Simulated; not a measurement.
These are the eigenvalues of the occupied orbitals of an atom or ion with whole-number occupations (Ry). Calculated with a radial shooting solver on a logarithmic mesh with Libxc functionals: scalar-relativistic Kohn-Sham, SCAN, spin-polarised, spherical densities, finite nucleus; meta-GGA in the generalised Kohn-Sham scheme; Fermi nuclear charge, rms radius of each element as measured or else 0.836 A^(1/3) + 0.57 fm.

| orbital | eigenvalue |
|---|---|
| 1s up | -9482.724 |
| 1s down | -9478.306 |
| 2s up | -2309.658 |
| 2s down | -2302.729 |
| 2p up | -2031.824 |
| 2p down | -2023.795 |
| 5p up | -305.4140 |

Which element is it, and in what charge state? The configuration may be excited. Open shells, if any, are filled with parallel spins first.

Answer. Z = 93, neptunium, charge +84: Np84+ in [He] 2s2 2p4 5p1. The list shows which subshells hold electrons but not how many an open one holds; the 1s level, -4741.4 hartree, gives Z - s = 97.4 by -(Z - s)^2/2, which with screening and relativity narrows Z to a few neighbours, and the depths of the outer levels then fix element, charge and occupations together.

Time and hardware: the calculation behind this took 0.09 s on one thread (processor not recorded).
